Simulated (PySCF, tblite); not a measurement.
Compound: C4H6F3N.
Numbering: `[F:1][C:2]([F:3])([F:4])[CH2:5][C@@H:6]1[CH2:7][NH:8]1` (hydrogens: H9, H10 on C5; H11 on C6; H12, H13 on C7; H14 on N8)

Computed with GFN2-xTB (tblite), gas phase: Langevin dynamics at 300 K from the optimised GFN2-xTB geometry, time step 0.5 fs, friction 0.01 fs⁻¹, 2000 steps. Over the second half of the run the saved frames average 345 K.

Frame at 250 fs, instantaneous temperature 307 K:
```
atom  x, y, z in Å
F1     -2.646   -0.715   -1.340
C2     -1.879   -0.435   -0.284
F3     -2.323   -1.303    0.658
F4     -2.213    0.805    0.257
C5     -0.409   -0.563   -0.578
C6      0.464   -0.553    0.663
C7      1.839   -0.005    0.632
N8      1.655   -1.450    0.625
H9     -0.202    0.358   -1.244
H10    -0.135   -1.408   -1.228
H11    -0.130   -0.499    1.560
H12     2.252    0.494    1.472
H13     2.172    0.421   -0.313
H14     1.881   -1.867    1.517
```

Frame at 425 fs, instantaneous temperature 403 K:
```
atom  x, y, z in Å
F1     -2.125   -0.639   -1.649
C2     -1.700   -0.629   -0.374
F3     -2.073   -1.719    0.222
F4     -2.354    0.432    0.169
C5     -0.141   -0.526   -0.435
C6      0.442   -0.711    0.995
C7      1.831   -0.178    1.270
N8      1.555   -1.597    1.154
H9      0.091    0.461   -0.823
H10     0.334   -1.336   -1.023
H11    -0.366   -0.519    1.713
H12     1.890    0.398    2.197
H13     2.278    0.338    0.428
H14     1.519   -2.226    2.010
```

Frame at 625 fs, instantaneous temperature 274 K:
```
atom  x, y, z in Å
F1     -1.916   -0.517   -1.493
C2     -1.414   -0.519   -0.228
F3     -1.396   -1.767    0.215
F4     -2.217    0.211    0.471
C5      0.009    0.045   -0.258
C6      0.520   -0.246    1.163
C7      1.881   -0.396    1.471
N8      1.145   -1.574    1.233
H9     -0.138    1.069   -0.671
H10     0.719   -0.449   -0.952
H11    -0.169    0.086    1.987
H12     2.157   -0.103    2.468
H13     2.697   -0.184    0.671
H14     0.890   -2.303    1.953
```

Frame at 800 fs, instantaneous temperature 372 K:
```
atom  x, y, z in Å
F1     -1.715   -0.643   -1.451
C2     -1.263   -0.569   -0.204
F3     -1.239   -1.844    0.171
F4     -2.064   -0.023    0.708
C5      0.121    0.001   -0.096
C6      0.596   -0.346    1.257
C7      1.897   -0.009    1.786
N8      1.694   -1.337    1.319
H9      0.019    1.052   -0.291
H10     0.699   -0.450   -0.928
H11    -0.125   -0.493    1.984
H12     2.100    0.266    2.830
H13     2.515    0.695    1.191
H14     1.707   -2.003    2.133
```

Frame at 1000 fs, instantaneous temperature 342 K:
```
atom  x, y, z in Å
F1     -1.712   -0.154   -1.224
C2     -1.269   -0.721   -0.069
F3     -1.556   -2.058   -0.149
F4     -1.997   -0.315    0.886
C5      0.146   -0.260    0.096
C6      0.667   -0.367    1.555
C7      1.988    0.143    1.934
N8      1.731   -1.308    1.843
H9      0.077    0.824   -0.197
H10     0.855   -0.763   -0.506
H11    -0.042   -0.271    2.328
H12     2.152    0.572    2.970
H13     2.669    0.432    1.121
H14     1.656   -1.749    2.764
```

**Question.** What do single points at PBE0/pcSseg-1 (PySCF, gas phase) give on these frames?

**Answer.** 
```json
{"t (fs)": "250", "GFN2-xTB E above start (eV)": "0.31", "DFT E above lowest frame (eV)": "0.00", "HOMO (eV)": "-7.56", "LUMO (eV)": "1.28", "dipole (D)": "2.51"}
{"t (fs)": "425", "GFN2-xTB E above start (eV)": "0.52", "DFT E above lowest frame (eV)": "0.29", "HOMO (eV)": "-7.39", "LUMO (eV)": "1.22", "dipole (D)": "2.34"}
{"t (fs)": "625", "GFN2-xTB E above start (eV)": "0.70", "DFT E above lowest frame (eV)": "0.43", "HOMO (eV)": "-7.21", "LUMO (eV)": "1.23", "dipole (D)": "2.67"}
{"t (fs)": "800", "GFN2-xTB E above start (eV)": "0.62", "DFT E above lowest frame (eV)": "0.33", "HOMO (eV)": "-7.31", "LUMO (eV)": "1.20", "dipole (D)": "2.47"}
{"t (fs)": "1000", "GFN2-xTB E above start (eV)": "0.49", "DFT E above lowest frame (eV)": "0.16", "HOMO (eV)": "-7.48", "LUMO (eV)": "1.07", "dipole (D)": "3.05"}
```

Both levels order the frames alike by energy; measured from each level's lowest frame they differ by 0.08 eV at most. The HOMO–LUMO gap runs from 8.44 to 8.84 eV. These are instantaneous structures, not minima.

**Question.** And the isotropic GIAO shieldings (ppm) from the same runs?

**Answer.** 
```
atom  250 fs  425 fs  625 fs  800 fs  1000 fs   mean  range
  F1   246.8   247.7   248.1   259.4    233.7  247.1   25.7
  C2    45.9    52.4    54.9    53.1     55.0   52.3    9.1
  F3   244.4   269.0   262.6   251.3    248.9  255.2   24.6
  F4   224.6   252.6   275.2   260.6    269.9  256.6   50.6
  C5   141.7   133.7   134.9   147.0    141.5  139.8   13.3
  C6   162.5   160.7   155.9   169.5    160.3  161.8   13.6
  C7   155.5   164.7   155.0   156.9    159.9  158.4    9.7
  N8   231.0   216.0   227.1   230.0    233.0  227.4   17.0
  H9    28.1    29.3    28.7    29.9     28.4   28.9    1.8
 H10    28.7    28.6    29.4    29.3     30.4   29.3    1.8
 H11    29.6    29.2    28.6    30.9     30.2   29.7    2.3
 H12    29.9    29.4    29.2    29.0     28.6   29.2    1.3
 H13    30.3    30.8    28.0    29.6     29.9   29.7    2.8
 H14    31.6    28.8    29.1    30.5     31.5   30.3    2.8
```

The cost below is that of the whole dynamics run. Hardware: an Arm Neoverse V1 with one thread, no GPU, on a shared host. Cost: 10 s of wall time.
